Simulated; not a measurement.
W2+, configuration [Xe] 4f14 6s2 5d(up 2, down 0) (not the ground configuration). Calculated with a radial shooting solver on a logarithmic mesh with Libxc functionals: scalar-relativistic Kohn-Sham, SCAN, spin-polarised, spherical densities, finite nucleus; meta-GGA in the generalised Kohn-Sham scheme; Fermi nuclear charge, rms radius 5.3658 fm.

Normalised radial functions P(r) = r R(r), r in bohr:

```
   r/bohr * 6s up (the largest magnitude, 0.724, reaches the edge; | marks zero)
0.0006768                             |*
  0.00091                             |*
 0.001233                             |*
 0.001658                             |*
 0.002247                             | *
 0.003021                             | *
 0.004095                             | *
 0.005505                             |  *
 0.007461                             |  *
  0.01003                             |  *
  0.01359                             | *
  0.01828                             |*
  0.02477                            *|
   0.0333                          *  |
  0.04478                         *   |
  0.06068                         *   |
  0.08159                            *|
   0.1106                             |   *
   0.1487                             |     *
   0.2015                             |  *
   0.2709                        *    |
   0.3671                    *        |
   0.4936                           * |
   0.6689                             |          *
   0.8994                             |             *
    1.219                             | *
    1.639            *                |
    2.203  *                          |
    2.986      *                      |
    4.015                 *           |
    5.441                          *  |
    7.315                             *
```

6s up: eigenvalue -22.766 eV, 5 radial nodes at r = 0.0218, 0.0869, 0.225, 0.517, 1.26 bohr, <r> = 2.60 bohr, 90 % of the charge inside 3.72 bohr.

Cost: the calculation behind this took 0.69 s of wall time on one thread (processor not recorded).
